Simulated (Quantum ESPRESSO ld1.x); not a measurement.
The actinium ion Ac3+, configuration [Rn].

Method: non-relativistic Kohn-Sham, PBE, spin-unpolarised, spherical densities, point nucleus; relativity is left out, which matters for an element this heavy; computed with ld1.x of Quantum ESPRESSO 7.5.

Energy parts (eV):
| part | energy |
|---|---|
| total | -645586.9 |
| kinetic | 645453.0 |
| electron-nucleus | -1530031.5 |
| Hartree | 250197.1 |
| exchange-correlation | -11205.6 |

Orbitals (lengths in bohr, moments of r in powers of bohr):
[
 {"orbital": "1s", "occ.": "2", "eigenvalue (eV)": "-93771.3", "<r>": "0.01699", "<r^4>": "3.748e-07", "<r^2>": "0.0003858"},
 {"orbital": "2s", "occ.": "2", "eigenvalue (eV)": "-16155.2", "<r>": "0.07123", "<r^4>": "0.00005901", "<r^2>": "0.005942"},
 {"orbital": "2p", "occ.": "6", "eigenvalue (eV)": "-15610.5", "<r>": "0.06009", "<r^4>": "0.00003666", "<r^2>": "0.004367"},
 {"orbital": "3s", "occ.": "2", "eigenvalue (eV)": "-4031.92", "<r>": "0.1779", "<r^4>": "0.001921", "<r^2>": "0.03601"},
 {"orbital": "3p", "occ.": "6", "eigenvalue (eV)": "-3767.73", "<r>": "0.1688", "<r^4>": "0.001673", "<r^2>": "0.03292"},
 {"orbital": "3d", "occ.": "10", "eigenvalue (eV)": "-3274.36", "<r>": "0.1465", "<r^4>": "0.001078", "<r^2>": "0.02500"},
 {"orbital": "4s", "occ.": "2", "eigenvalue (eV)": "-1006.64", "<r>": "0.3822", "<r^4>": "0.03835", "<r^2>": "0.1643"},
 {"orbital": "4p", "occ.": "6", "eigenvalue (eV)": "-886.457", "<r>": "0.3824", "<r^4>": "0.03984", "<r^2>": "0.1656"},
 {"orbital": "4d", "occ.": "10", "eigenvalue (eV)": "-662.992", "<r>": "0.3805", "<r^4>": "0.04255", "<r^2>": "0.1663"},
 {"orbital": "4f", "occ.": "14", "eigenvalue (eV)": "-355.208", "<r>": "0.3719", "<r^4>": "0.04724", "<r^2>": "0.1622"},
 {"orbital": "5s", "occ.": "2", "eigenvalue (eV)": "-231.394", "<r>": "0.8023", "<r^4>": "0.7232", "<r^2>": "0.7181"},
 {"orbital": "5p", "occ.": "6", "eigenvalue (eV)": "-186.419", "<r>": "0.8409", "<r^4>": "0.8977", "<r^2>": "0.7925"},
 {"orbital": "5d", "occ.": "10", "eigenvalue (eV)": "-108.892", "<r>": "0.9504", "<r^4>": "1.590", "<r^2>": "1.025"},
 {"orbital": "6s", "occ.": "2", "eigenvalue (eV)": "-53.1191", "<r>": "1.777", "<r^4>": "17.41", "<r^2>": "3.512"},
 {"orbital": "6p", "occ.": "6", "eigenvalue (eV)": "-40.5425", "<r>": "1.977", "<r^4>": "27.39", "<r^2>": "4.364"}
]

The highest occupied level is 6p at -40.543 eV. Summed over all electrons, <r^2> = 55.46 bohr^2, which gives a Langevin (diamagnetic) susceptibility term of -43.9 x 10^-6 cm^3/mol. Virial ratio -V/T = 2.00021. The density falls to 0.001 e/bohr^3 at r = 3.77 bohr.

Time and hardware: the calculation behind this took 0.62 s on one thread (processor not recorded).
